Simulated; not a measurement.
Spin polarisation of the 6p3 shell in the radon ion Rn3+. Start: [Hg] 6p(up 1.5, down 1.5); electrons of 6p are moved from spin down to spin up, other shells keep equal spins. Method: scalar-relativistic Kohn-Sham, PBE, spin-polarised, spherical densities, point nucleus; computed with a radial shooting solver on a logarithmic mesh with Libxc functionals.

| moment (Bohr magnetons) | E - E(0) (eV) | e(6p up) (eV) | e(6p down) (eV) | 6s down minus up (eV) | 5d down minus up (eV) | 5p down minus up (eV) |
|---|---|---|---|---|---|---|
| 0 | 0.000 | -34.580 | -34.580 | 0.000 | 0.000 | 0.000 |
| 0.75 | -0.121 | -34.888 | -34.241 | 0.568 | 0.123 | 0.059 |
| 1.5 | -0.485 | -35.166 | -33.871 | 1.139 | 0.248 | 0.119 |
| 2.25 | -1.092 | -35.415 | -33.474 | 1.713 | 0.377 | 0.179 |
| 3 | -1.938 | -35.635 | -33.055 | 2.283 | 0.510 | 0.242 |

At moment 3 the spin-polarisation energy is -1.938 eV and the 6p exchange splitting 2.580 eV, that is 0.860 eV per Bohr magneton; E = -I m^2/4 would give I = 0.862 eV.

Run times: 5 timed runs behind this needed 0.33 to 0.37 s of wall time each (median 0.35 s), on one thread (processor not recorded).
